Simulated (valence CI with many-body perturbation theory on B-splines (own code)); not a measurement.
**Fr46+: what each term of the Hamiltonian does**

Calculated by relativistic CI+MBPT: five valence electrons over a frozen Dirac-Fock core [Kr], radial functions for each j: 7 s, 7 p, 8 d, 6 f, 4 g, 1 h, with the one-electron correlation potential Σ1, the two-electron term Σ2, the three-electron term Σ3, Breit, model QED; selected CI, second order for the rest (own B-spline code, finite nucleus).

The last digits are not significant, and no measured levels were compared; by estimate large intervals hold to a few tenths of a per cent, small ones and those within an open d or f shell to about a per cent. The list stops below the first excitations out of the core. Only levels of the ground parity were solved; by the run's estimate the other parity begins above the list, which can be wrong where configurations are misplaced.

Each rung adds one term. CI alone is the Dirac-Coulomb CI over the frozen core; QED comes last and gives the full result, which names the levels. Energies are above (4d3/2^4 4d5/2) J=5/2 on the same rung, in cm⁻¹.

Levels are named by their leading jj configuration (3d3/2^4 stands for four electrons in 3d with j = 3/2), which in mixed levels can hold well under half, so a name can repeat and another be missing. Letters in brackets count levels of one name in rising energy.

| Level | CI alone | + Σ1 | + Σ2 | + Σ3 | + Breit | Full |
| --- | --- | --- | --- | --- | --- | --- |
| (4d3/2^3 4d5/2^2) J=5/2 [a] | 291297 | 292473 | 294451 | 295542 | 289628 | 290483 |
| (4d3/2^3 4d5/2^2) J=7/2 [a] | 341506 | 342688 | 342273 | 342189 | 335418 | 336265 |
| (4d3/2^3 4d5/2^2) J=3/2 [a] | 345490 | 346664 | 347776 | 347394 | 341729 | 342579 |
| (4d3/2^3 4d5/2^2) J=11/2 | 354989 | 356193 | 354110 | 353887 | 345149 | 345999 |
| (4d3/2^3 4d5/2^2) J=9/2 | 372577 | 373786 | 371699 | 371232 | 363599 | 364455 |
| (4d3/2^3 4d5/2^2) J=5/2 [b] | 384909 | 386119 | 384896 | 384231 | 377446 | 378307 |
| (4d3/2^3 4d5/2^2) J=1/2 | 398150 | 399383 | 398997 | 398046 | 391915 | 392795 |
| (4d3/2^3 4d5/2^2) J=7/2 [b] | 403553 | 404763 | 402239 | 400661 | 393735 | 394588 |
| (4d3/2^3 4d5/2^2) J=3/2 [b] | 468472 | 469713 | 470274 | 468214 | 462470 | 463358 |
| (4d3/2^2 4d5/2^3) J=5/2 [a] | 625818 | 628142 | 631581 | 632180 | 620493 | 622184 |
| (4d3/2^2 4d5/2^3) J=7/2 [a] | 665399 | 667761 | 668615 | 668533 | 655770 | 657473 |
| (4d3/2^2 4d5/2^3) J=11/2 | 674819 | 677201 | 676379 | 676307 | 661700 | 663405 |
| (4d3/2^2 4d5/2^3) J=9/2 [a] | 679413 | 681782 | 681557 | 681222 | 667456 | 669158 |
| (4d3/2^2 4d5/2^3) J=1/2 [a] | 690587 | 692955 | 694185 | 693603 | 682040 | 683746 |
| (4d3/2^2 4d5/2^3) J=13/2 | 702231 | 704634 | 702042 | 701450 | 685266 | 686969 |
| (4d3/2^2 4d5/2^3) J=3/2 [a] | 696420 | 698765 | 703090 | 702158 | 690438 | 692147 |
| (4d3/2^2 4d5/2^3) J=5/2 [b] | 704376 | 706744 | 707267 | 706299 | 693701 | 695405 |
| (4d3/2^2 4d5/2^3) J=9/2 [b] | 728814 | 731180 | 732705 | 731440 | 717949 | 719656 |
| (4d3/2^2 4d5/2^3) J=7/2 [b] | 740350 | 742739 | 741124 | 739419 | 725700 | 727405 |

(1) How does the ionisation energy move along the ladder, and which term matters most?

Results:

(1) CI alone 2445.8, + Σ1 2448.6, + Σ2 2452.3, + Σ3 2452.3, + Breit 2451.2, + QED 2451.2 eV. The largest step is Σ2, 3.7 eV. NIST lists 2450 ± 4 eV (theoretical).

The run behind this needed 3.9 min of wall time on one thread of Arm Neoverse V2. The host was shared, so the time is rough.
